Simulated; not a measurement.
All-electron atom: Ti IX in [He] 2s2 2p(1/2: 2, 3/2: 3) 3s2 3p(1/2: 2, 3/2: 1) (not the ground configuration).

All-electron calculation, Dirac Kohn-Sham, PBE, spin-unpolarised, spherical densities, finite nucleus; Fermi nuclear charge, rms radius 3.5921 fm. Program: a radial shooting solver on a logarithmic mesh with Libxc functionals.

Energy parts (eV):
| part | energy |
|---|---|
| total | -22156.974 |
| kinetic | 22394.594 |
| electron-nucleus | -50095.713 |
| Hartree | 6509.056 |
| exchange-correlation | -964.912 |

Orbitals (lengths in bohr, moments of r in powers of bohr; <r^-3> diverges for s and p1/2):
orbital  occ.  eigenvalue (eV)      <r>     <r^2>  <r^-3>
1s1/2       2        -5102.792  0.06954  0.006501       -
2s1/2       2        -739.4247   0.3182    0.1195       -
2p1/2       2        -655.9784   0.2800   0.09632       -
2p3/2       3        -649.8648   0.2825   0.09794   274.1
3s1/2       2        -211.8943   0.8751    0.8716       -
3p1/2       2        -186.9732   0.8818    0.8966       -
3p3/2       1        -185.9379   0.8864    0.9058   46.60

The highest occupied level is 3p3/2 at -185.94 eV. The electron density at the nucleus is 8565 e/bohr^3.

The calculation behind this took 0.05 s (wall time) on one thread (processor not recorded).
